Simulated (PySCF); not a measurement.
PySCF job for BeCl, SMILES [Be][Cl], multiplicity 2, PBE0/def2-TZVPD. Geometry optimised at PBE-D3(BJ)/def2-TZVPD. The spin state was assumed, not searched.

```python
import numpy as np
from pyscf import gto, scf, dft, lo
from pyscf.data import radii
from pyscf.prop.polarizability import uks as pol

mol = gto.M(
    atom='''
    Be    0.00000000    0.00000000   -1.47163402
    Cl    0.00000000    0.00000000    0.34626683
    ''',
    basis='def2-TZVPD',
    charge=0,
    spin=1,
    max_memory=1600,
    verbose=4,
)
mf = dft.UKS(mol, xc='pbe0').density_fit(auxbasis='def2-universal-jkfit')
mf.grids.level = 3
mf.conv_tol = 1e-10
mf.max_cycle = 100
mf.kernel()
fine, coarse = mf.grids, dft.Grids(mol).set(level=1).build(with_non0tab=True)
for _ in range(3):  # follow internal instabilities
    mf.grids = coarse
    mo, _, stable, _ = mf.stability(return_status=True, nroots=4)
    mf.grids = fine
    if stable:
        break
    mf.kernel(mf.make_rdm1(mo, mf.mo_occ))
mf.analyze()

# [left out here: the lines that compute and print the populations, bond orders and multipoles]
```

Program output:

```
PySCF version 2.14.0

[INPUT] verbose = 4
[INPUT] num. atoms = 2
[INPUT] num. electrons = 21
[INPUT] charge = 0
[INPUT] spin (= nelec alpha-beta = 2S) = 1
[INPUT] symmetry False subgroup None
[INPUT] Mole.unit = angstrom
[INPUT] Symbol           X                Y                Z      unit          X                Y                Z       unit  Magmom
[INPUT]  1 Be     0.000000000000   0.000000000000  -1.471634020000 AA    0.000000000000   0.000000000000  -2.780985253393 Bohr   0.0
[INPUT]  2 Cl     0.000000000000   0.000000000000   0.346266830000 AA    0.000000000000   0.000000000000   0.654349474721 Bohr   0.0

nuclear repulsion = 19.7942865489941
number of shells = 26
number of NR pGTOs = 103
number of NR cGTOs = 68
basis = def2-TZVPD
ecp = {}


[settings echo left out]
init E= -474.886068096782
  alpha nocc = 11  HOMO = -0.170489909857146  LUMO = -0.0352325978189995
  beta  nocc = 10  HOMO = -0.39978584349883  LUMO = -0.170489909857139

WARN: HOMO -0.170489909857146 >= LUMO -0.170489909857139

cycle= 1 E= -474.765851666461  delta_E= 0.12  |g|= 0.16  |ddm|= 0.901
  alpha nocc = 11  HOMO = -0.249490933826504  LUMO = -0.0145490854393652
  beta  nocc = 10  HOMO = -0.302136188722472  LUMO = -0.11009589429726
  HOMO = -0.249490933827  LUMO = -0.110095894297  gap/eV = 3.79313
cycle= 2 E= -474.765913045483  delta_E= -6.14e-05  |g|=  0.2  |ddm|= 0.417
  alpha nocc = 11  HOMO = -0.235514555786242  LUMO = -0.00931499111578292
  beta  nocc = 10  HOMO = -0.351771084546271  LUMO = -0.0921484921084605
  HOMO = -0.235514555786  LUMO = -0.0921484921085  gap/eV = 3.90119
cycle= 3 E= -474.788556592788  delta_E= -0.0226  |g|= 0.0189  |ddm|= 0.192
  alpha nocc = 11  HOMO = -0.235317130228413  LUMO = -0.00758883981671593
  beta  nocc = 10  HOMO = -0.35562267620792  LUMO = -0.0851533357692595
  HOMO = -0.235317130228  LUMO = -0.0851533357693  gap/eV = 4.08616
cycle= 4 E= -474.788745987208  delta_E= -0.000189  |g|= 0.00685  |ddm|= 0.0259
  alpha nocc = 11  HOMO = -0.233703597114072  LUMO = -0.00533684270992049
  beta  nocc = 10  HOMO = -0.354952606026979  LUMO = -0.0805942210350139
  HOMO = -0.233703597114  LUMO = -0.080594221035  gap/eV = 4.16632
cycle= 5 E= -474.788780211065  delta_E= -3.42e-05  |g|= 0.00279  |ddm|= 0.0114
  alpha nocc = 11  HOMO = -0.234047194939631  LUMO = -0.00512903523035264
  beta  nocc = 10  HOMO = -0.354799265337721  LUMO = -0.0796520390996065
  HOMO = -0.23404719494  LUMO = -0.0796520390996  gap/eV = 4.20131
cycle= 6 E= -474.788786118081  delta_E= -5.91e-06  |g|= 0.000203  |ddm|= 0.00517
  alpha nocc = 11  HOMO = -0.234080441418527  LUMO = -0.00511729037006613
  beta  nocc = 10  HOMO = -0.354780785936384  LUMO = -0.0796082905755355
  HOMO = -0.234080441419  LUMO = -0.0796082905755  gap/eV = 4.20340
cycle= 7 E= -474.788786179234  delta_E= -6.12e-08  |g|= 5.52e-05  |ddm|= 0.000643
  alpha nocc = 11  HOMO = -0.234068393259832  LUMO = -0.00509752878206354
  beta  nocc = 10  HOMO = -0.35478285864825  LUMO = -0.0795832686146447
  HOMO = -0.23406839326  LUMO = -0.0795832686146  gap/eV = 4.20375
cycle= 8 E= -474.788786184778  delta_E= -5.54e-09  |g|= 7.65e-06  |ddm|= 0.00016
  alpha nocc = 11  HOMO = -0.234071081805844  LUMO = -0.00509858109153387
  beta  nocc = 10  HOMO = -0.3547858010253  LUMO = -0.0795868992564976
  HOMO = -0.234071081806  LUMO = -0.0795868992565  gap/eV = 4.20373
cycle= 9 E= -474.788786184906  delta_E= -1.28e-10  |g|= 1.93e-06  |ddm|= 2.4e-05
  alpha nocc = 11  HOMO = -0.234070721544885  LUMO = -0.00509796382801008
  beta  nocc = 10  HOMO = -0.354785799288954  LUMO = -0.0795863580682159
  HOMO = -0.234070721545  LUMO = -0.0795863580682  gap/eV = 4.20373
cycle= 10 E= -474.788786184913  delta_E= -7.16e-12  |g|= 3.57e-07  |ddm|= 5.44e-06
  alpha nocc = 11  HOMO = -0.234070801554143  LUMO = -0.0050979589956577
  beta  nocc = 10  HOMO = -0.35478591191466  LUMO = -0.0795862982310958
  HOMO = -0.234070801554  LUMO = -0.0795862982311  gap/eV = 4.20374
Extra cycle  E= -474.788786184914  delta_E= -7.96e-13  |g|= 1.58e-07  |ddm|= 7.29e-07
converged SCF energy = -474.788786184914  <S^2> = 0.75141662  2S+1 = 2.0014161
tot grids = 11400
uhf_internal: lowest eigs of H = [0.25368647 0.25369515 0.41377534 0.42896576]
<class 'pyscf.df.df_jk.DFUKS'> wavefunction is stable in the internal stability analysis
**** SCF Summaries ****
Total Energy =                        -474.788786184914215
Nuclear Repulsion Energy =              19.794286548994133
One-electron Energy =                 -694.215644507857064
Two-electron Energy =                  199.632571773948683
Two-electron Coulomb Energy =          230.573037671193504
DFT Exchange-Correlation Energy =      -30.940465897244813
HOMO-LUMO gap [eV] =                     4.203737454031413
**** MO energy ****
                             alpha | beta                alpha | beta
MO #1   energy= -101.69987736773   | -101.699594585614  occ= 1 | 1
MO #2   energy= -9.52776677873911  | -9.52746180701016  occ= 1 | 1
[...]
MO #47  energy= 1.90900532685373   | 1.90867920298372   occ= 0 | 0
MO #48  energy= 1.95560792432078   | 1.95815986719877   occ= 0 | 0
MO #49  energy= 1.95560792432081   | 1.9581598671988    occ= 0 | 0
MO #50  energy= 1.97984566037187   | 1.98240542506831   occ= 0 | 0
MO #51  energy= 2.08779752812512   | 2.08670578408742   occ= 0 | 0
MO #52  energy= 2.08779752812516   | 2.08670578408744   occ= 0 | 0
MO #53  energy= 2.09537240252577   | 2.09649992730019   occ= 0 | 0
MO #54  energy= 2.09537444365673   | 2.09650187056955   occ= 0 | 0
MO #55  energy= 2.17759330668631   | 2.18149061689888   occ= 0 | 0
MO #56  energy= 2.17759330668636   | 2.18149061689894   occ= 0 | 0
MO #57  energy= 2.32272461016887   | 2.32274947314815   occ= 0 | 0
MO #58  energy= 2.32272461016889   | 2.32274947314817   occ= 0 | 0
MO #59  energy= 2.37676371182873   | 2.3796268860344    occ= 0 | 0
MO #60  energy= 2.63412100075842   | 2.64120184431522   occ= 0 | 0
MO #61  energy= 5.28290984111048   | 5.29277093616204   occ= 0 | 0
MO #62  energy= 5.28290984111048   | 5.29277093616204   occ= 0 | 0
MO #63  energy= 5.93464557520526   | 5.95636682511273   occ= 0 | 0
MO #64  energy= 7.38047527932849   | 7.39805973988602   occ= 0 | 0
MO #65  energy= 10.8052400613482   | 10.8051622597145   occ= 0 | 0
MO #66  energy= 10.8052400613483   | 10.8051622597146   occ= 0 | 0
MO #67  energy= 11.0160078299796   | 11.0182142579576   occ= 0 | 0
MO #68  energy= 24.9658465304121   | 24.9664320780252   occ= 0 | 0

To work with the spin densities directly, `use mulliken_meta_spin()` only printing them here.

 ** Mulliken spin pop alpha/beta on meta-lowdin orthogonal AOs **
 ** Mulliken Spin Density (per AO)  **
spin_pop of  0 Be 1s        0.00005
spin_pop of  0 Be 2s        0.77718
spin_pop of  0 Be 3s        0.00184
spin_pop of  0 Be 4s        0.00001
spin_pop of  0 Be 5s        0.00008
spin_pop of  0 Be 2px       0.00515
spin_pop of  0 Be 2py       0.00515
spin_pop of  0 Be 2pz       0.08517
spin_pop of  0 Be 3px       0.00028
spin_pop of  0 Be 3py       0.00028
spin_pop of  0 Be 3pz       0.00086
spin_pop of  0 Be 4px       0.00000
spin_pop of  0 Be 4py       0.00000
spin_pop of  0 Be 4pz       0.00087
spin_pop of  0 Be 5px       0.00004
spin_pop of  0 Be 5py       0.00004
spin_pop of  0 Be 5pz       0.00149
spin_pop of  0 Be 3dxy      0.00000
spin_pop of  0 Be 3dyz     -0.00031
spin_pop of  0 Be 3dz^2     0.01380
spin_pop of  0 Be 3dxz     -0.00031
spin_pop of  0 Be 3dx2-y2    0.00000
spin_pop of  1 Cl 1s       -0.00000
spin_pop of  1 Cl 2s        0.00000
spin_pop of  1 Cl 3s        0.02628
spin_pop of  1 Cl 4s        0.01779
spin_pop of  1 Cl 5s        0.00038
spin_pop of  1 Cl 6s        0.00126
spin_pop of  1 Cl 2px      -0.00000
spin_pop of  1 Cl 2py      -0.00000
spin_pop of  1 Cl 2pz       0.00000
spin_pop of  1 Cl 3px      -0.00661
spin_pop of  1 Cl 3py      -0.00661
spin_pop of  1 Cl 3pz       0.05104
spin_pop of  1 Cl 4px       0.00023
spin_pop of  1 Cl 4py       0.00023
spin_pop of  1 Cl 4pz       0.00272
spin_pop of  1 Cl 5px      -0.00000
spin_pop of  1 Cl 5py      -0.00000
spin_pop of  1 Cl 5pz       0.00716
spin_pop of  1 Cl 6px      -0.00001
spin_pop of  1 Cl 6py      -0.00001
spin_pop of  1 Cl 6pz       0.00175
spin_pop of  1 Cl 7px      -0.00000
spin_pop of  1 Cl 7py      -0.00000
spin_pop of  1 Cl 7pz       0.00045
spin_pop of  1 Cl 3dxy      0.00000
spin_pop of  1 Cl 3dyz      0.00058
spin_pop of  1 Cl 3dz^2     0.00346
spin_pop of  1 Cl 3dxz      0.00058
spin_pop of  1 Cl 3dx2-y2    0.00000
spin_pop of  1 Cl 4dxy      0.00000
spin_pop of  1 Cl 4dyz      0.00038
spin_pop of  1 Cl 4dz^2     0.00010
spin_pop of  1 Cl 4dxz      0.00038
spin_pop of  1 Cl 4dx2-y2    0.00000
spin_pop of  1 Cl 5dxy      0.00000
spin_pop of  1 Cl 5dyz      0.00021
spin_pop of  1 Cl 5dz^2     0.00552
spin_pop of  1 Cl 5dxz      0.00021
spin_pop of  1 Cl 5dx2-y2    0.00000
spin_pop of  1 Cl 4f-3      0.00000
spin_pop of  1 Cl 4f-2      0.00000
spin_pop of  1 Cl 4f-1      0.00006
spin_pop of  1 Cl 4f+0      0.00074
spin_pop of  1 Cl 4f+1      0.00006
spin_pop of  1 Cl 4f+2     -0.00000
spin_pop of  1 Cl 4f+3      0.00000
 ** Mulliken Spin Density (per atom)  **
spin density of  0 Be =      0.89167
spin density of  1 Cl =      0.10833
 ** Mulliken pop alpha/beta on meta-lowdin orthogonal AOs **
 ** Mulliken pop       alpha | beta **
pop of  0 Be 1s        0.99994 | 0.99989
pop of  0 Be 2s        0.89649 | 0.11932
pop of  0 Be 3s        0.00448 | 0.00264
pop of  0 Be 4s        0.00002 | 0.00001
pop of  0 Be 5s        0.00042 | 0.00034
pop of  0 Be 2px       0.01685 | 0.01170
pop of  0 Be 2py       0.01685 | 0.01170
pop of  0 Be 2pz       0.09732 | 0.01215
pop of  0 Be 3px       0.00187 | 0.00159
pop of  0 Be 3py       0.00187 | 0.00159
pop of  0 Be 3pz       0.00447 | 0.00361
pop of  0 Be 4px       0.00000 | 0.00000
pop of  0 Be 4py       0.00000 | 0.00000
pop of  0 Be 4pz       0.00115 | 0.00028
pop of  0 Be 5px       0.00030 | 0.00026
pop of  0 Be 5py       0.00030 | 0.00026
pop of  0 Be 5pz       0.00392 | 0.00243
pop of  0 Be 3dxy      0.00000 | 0.00000
pop of  0 Be 3dyz      0.00023 | 0.00054
pop of  0 Be 3dz^2     0.01397 | 0.00017
pop of  0 Be 3dxz      0.00023 | 0.00054
pop of  0 Be 3dx2-y2    0.00000 | 0.00000
pop of  1 Cl 1s        1.00000 | 1.00000
pop of  1 Cl 2s        0.99988 | 0.99988
pop of  1 Cl 3s        0.98820 | 0.96192
pop of  1 Cl 4s        0.01819 | 0.00040
pop of  1 Cl 5s        0.00092 | 0.00054
pop of  1 Cl 6s        0.00169 | 0.00043
pop of  1 Cl 2px       0.99997 | 0.99997
pop of  1 Cl 2py       0.99997 | 0.99997
pop of  1 Cl 2pz       0.99997 | 0.99996
pop of  1 Cl 3px       0.97389 | 0.98049
pop of  1 Cl 3py       0.97389 | 0.98049
pop of  1 Cl 3pz       0.93491 | 0.88387
pop of  1 Cl 4px       0.00089 | 0.00066
pop of  1 Cl 4py       0.00089 | 0.00066
pop of  1 Cl 4pz       0.00287 | 0.00015
pop of  1 Cl 5px       0.00001 | 0.00002
pop of  1 Cl 5py       0.00001 | 0.00002
pop of  1 Cl 5pz       0.00853 | 0.00137
pop of  1 Cl 6px       0.00006 | 0.00007
pop of  1 Cl 6py       0.00006 | 0.00007
pop of  1 Cl 6pz       0.00188 | 0.00014
pop of  1 Cl 7px       0.00001 | 0.00001
pop of  1 Cl 7py       0.00001 | 0.00001
pop of  1 Cl 7pz       0.00046 | 0.00001
pop of  1 Cl 3dxy      0.00000 | 0.00000
pop of  1 Cl 3dyz      0.00348 | 0.00290
pop of  1 Cl 3dz^2     0.01196 | 0.00850
pop of  1 Cl 3dxz      0.00348 | 0.00290
pop of  1 Cl 3dx2-y2    0.00000 | 0.00000
pop of  1 Cl 4dxy      0.00000 | 0.00000
pop of  1 Cl 4dyz      0.00162 | 0.00124
pop of  1 Cl 4dz^2     0.00060 | 0.00050
pop of  1 Cl 4dxz      0.00162 | 0.00124
pop of  1 Cl 4dx2-y2    0.00000 | 0.00000
pop of  1 Cl 5dxy      0.00000 | 0.00000
pop of  1 Cl 5dyz      0.00050 | 0.00029
pop of  1 Cl 5dz^2     0.00621 | 0.00070
pop of  1 Cl 5dxz      0.00050 | 0.00029
pop of  1 Cl 5dx2-y2    0.00000 | 0.00000
pop of  1 Cl 4f-3      0.00000 | 0.00000
pop of  1 Cl 4f-2      0.00000 | 0.00000
pop of  1 Cl 4f-1      0.00032 | 0.00027
pop of  1 Cl 4f+0      0.00153 | 0.00080
pop of  1 Cl 4f+1      0.00032 | 0.00027
pop of  1 Cl 4f+2      0.00000 | 0.00000
pop of  1 Cl 4f+3      0.00000 | 0.00000
In total            11.00000 | 10.00000
 [note: PySCF takes these on meta-Lowdin orbitals]
 ** Mulliken atomic charges   ( Nelec_alpha | Nelec_beta ) **
charge of  0Be =      0.77028  (     2.06069      1.16902 )
charge of  1Cl =     -0.77028  (     8.93931      8.83098 )
Dipole moment(X, Y, Z, Debye):  0.00000, -0.00000, -0.95000
Mulliken charges [-0.0166  0.0166] spin [0.9564 0.0436]
lowdin charges [-0.0498  0.0498] spin [0.8574 0.1426]
meta_lowdin charges [ 0.7703 -0.7703] spin [0.8917 0.1083]
bond order Be1-Cl2: Mayer 1.505, Wiberg (Lowdin) 2.203
dipole / D [ 0.   -0.   -0.95] traceless quadrupole (Buckingham) / D A [[ 0.4779  0.     -0.    ]
 [ 0.      0.4779  0.    ]
 [-0.      0.     -0.9559]]
ESP charges [ 0.1525 -0.1525]
Isotropic polarizability 40.4897343637
Polarizability anisotropy 0.711131847398
```

Self-consistency was reached.

Cost: about 6 core-seconds (a rough figure).
